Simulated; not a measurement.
Species: CH2F3Ge (charge -1, singlet). It need not be the lowest isomer of its formula. Whether it binds its extra electron was not tested at this geometry. 
Geometry from a B3LYP-D3(BJ)/def2-TZVP optimisation:
```xyz
7

C      1.8955     0.3030     0.4246
Ge     0.1214     0.0060     0.0088
F     -0.8212     1.4691    -0.3133
F     -0.5772    -0.9657    -1.3285
F     -0.8284    -0.7454     1.2995
H      2.3943     0.8120    -0.4033
H      2.3896    -0.6432     0.6565
```
Charge -1, spin multiplicity 1.

Basis-set convergence of Hartree-Fock and CCSD(T) correlation energies (hartree) with the program. Valence correlation only, unless marked. Spin-orbit coupling is left out. Frozen are the shells of the preceding noble gas and the d and f shells that filled before the atom's block. No relativistic terms.

```
basis        functions        E(HF)  E(corr, CCSD(T))
-----------  ---------  -----------  ----------------
aug-cc-pVDZ        146  -2412.84838          -0.92546
aug-cc-pVTZ        289  -2413.01208          -1.13894
aug-cc-pVQZ        505  -2413.04085          -1.21168
```

Extrapolating the two largest sets (X = 3 and 4) as X^-3: E(corr) = (64·(-1.21168) - 27·(-1.13894))/37 = -1.2648 Eh, an estimate of the basis-set limit. The largest set recovers 95.8 % of it, the smallest 73.2 %.
